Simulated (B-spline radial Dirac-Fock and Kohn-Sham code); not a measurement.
## Binding energies of Fm²⁺

System: Fm²⁺ in the configuration [Rn] 5f12, inside a Watson sphere of charge -2 and radius 2.4 Å (a model of the Madelung potential; inside it an electron's potential energy is raised by 12.0 eV); nuclear rms radius 5.8852 fm (A = 257).

These are calculated numbers from an atomic code on a B-spline grid; the model is ΔSCF Dirac-Fock with Breit, self-energy and vacuum polarisation, finite nucleus, configuration average. Electron correlation is not included. Energies are counted from the vacuum level. Subshells whose hole state is unreliable or did not converge are left out.

All terms are in eV, carry their sign (relaxation lowers the binding energy) and add up to the binding energy; ⟨r⟩ is the mean radius of the orbital in the initial state.

| subshell | −ε (Koopmans) | relaxation | Breit | QED | binding energy | ⟨r⟩ (bohr) |
| --- | --- | --- | --- | --- | --- | --- |
| 1s | 143033.7 | -115.33 | -645.21 | -346.18 | 141927.0 | 0.012 |
| 2s | 27806.6 | -69.96 | -83.87 | -60.65 | 27592.1 | 0.049 |
| 2p1/2 | 26871.8 | -76.47 | -139.11 | -7.48 | 26648.7 | 0.040 |
| 2p3/2 | 21019.8 | -68.49 | -68.82 | -8.52 | 20874.0 | 0.051 |
| 3s | 7295.1 | -41.32 | -17.25 | -14.21 | 7222.3 | 0.129 |
| 3p1/2 | 6866.9 | -43.17 | -28.92 | -2.21 | 6792.7 | 0.121 |
| 3p3/2 | 5477.1 | -38.74 | -13.38 | -2.39 | 5422.6 | 0.141 |
| 3d3/2 | 4816.4 | -42.81 | -12.39 | 0.89 | 4762.1 | 0.121 |
| 3d5/2 | 4551.2 | -41.42 | -8.24 | 0.26 | 4501.8 | 0.127 |
| 4s | 1995.4 | -21.16 | -4.20 | -3.90 | 1966.1 | 0.279 |
| 4p1/2 | 1795.8 | -21.44 | -7.14 | -0.53 | 1766.7 | 0.276 |
| 4p3/2 | 1414.2 | -19.07 | -2.82 | -0.60 | 1391.7 | 0.314 |
| 4d3/2 | 1100.5 | -19.55 | -2.26 | 0.26 | 1079.0 | 0.308 |
| 4d5/2 | 1032.4 | -18.88 | -1.22 | 0.10 | 1012.4 | 0.318 |
| 5s | 476.4 | -9.73 | -1.02 | -1.04 | 464.6 | 0.572 |
| 5p1/2 | 392.1 | -9.37 | -1.69 | -0.12 | 380.9 | 0.589 |
| 5p3/2 | 294.3 | -7.85 | -0.56 | -0.14 | 285.8 | 0.668 |
| 5d3/2 | 168.9 | -6.87 | -0.33 | 0.07 | 161.7 | 0.733 |
| 5d5/2 | 153.9 | -6.39 | -0.11 | 0.03 | 147.4 | 0.761 |
| 5f | 14.80 | -3.55 | 0.10 | 0.03 | 11.38 | 1.111 |
| 6s | 73.87 | -2.00 | -0.20 | -0.21 | 71.46 | 1.276 |
| 6p1/2 | 46.49 | -1.66 | -0.27 | -0.02 | 44.53 | 1.406 |
| 6p3/2 | 30.08 | -0.98 | -0.07 | -0.01 | 29.01 | 1.674 |

For the deepest level, K (1s), the Breit terms make up -0.455 % of the binding energy, QED -0.244 % and orbital relaxation -0.081 %.
